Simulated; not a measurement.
Reaction (isomerisation): `C[O][AlH][SiH2]S` → `C[SiH](S)[AlH][OH]`

Isolated molecules relaxed with PBE0-D4/def2-TZVP; ΔE leaves out vibrations. CCSD(T)/CBS adds triple-zeta CCSD(T) − MP2 to the extrapolated MP2 energy (def2 sets, frozen cores). Functionals use def2-TZVPP. B3LYP here is the variant with VWN-RPA as its local correlation; programs differ in this. One conformer a species, not always the lowest. Close contacts that the SMILES don't draw, and that count in the energies: Al···S 2.63 Å in `C[SiH](S)[AlH][OH]`.

```tsv
level	ΔE (kcal/mol)	difference from CCSD(T)/CBS
PBE-D4	-23.0	-0.4
ωB97X-V	-20.4	2.2
PBE	-22.4	0.2
PBE0	-22.3	0.3
B3LYP	-19.0	3.6
CCSD(T)/def2-TZVPP	-21.9	0.7
MP2/def2-QZVPP	-24.6	-2.0
HF/CBS(def2)	-14.7	7.9
MP2/CBS(def2)	-25.0	-2.4
CCSD/CBS(def2)	-21.6	1.0
CCSD(T)/CBS	-22.6	0
```

Largest T1 diagnostic among the species: 0.013.

The D4 term adds −1.1 kcal/mol with B3LYP and −0.5 kcal/mol with PBE0; it sums over pairs of atoms, weighted by their polarisabilities, and B3LYP, whose exchange is more repulsive, gets the larger term. In def2-TZVPP, CCSD(T) changes the Hartree–Fock value by −7.1 kcal/mol (the triples alone add −1.0 kcal/mol) and MP2 changes it by −9.4 kcal/mol.

CCSD(T)/CBS has its own doubt, a few kJ/mol and more with outer-core shells, so smaller differences from it don't rank the levels.

Wall times of runs on species here (12 atoms): PBE-D4/def2-TZVPP single point (2 runs), 3.3 to 4.5 s each; wB97X-V/def2-TZVPP single point (2 runs), 11 s each; PBE0-D4/def2-TZVP relaxation (2 runs), 50 s to 2.6 min each; PBE0-D4/def2-TZVP vibrational analysis, 3.9 min. They ran on 4 threads of Arm Neoverse V2 or virtual AMD Turin. The hosts were shared, and the program was a development build.
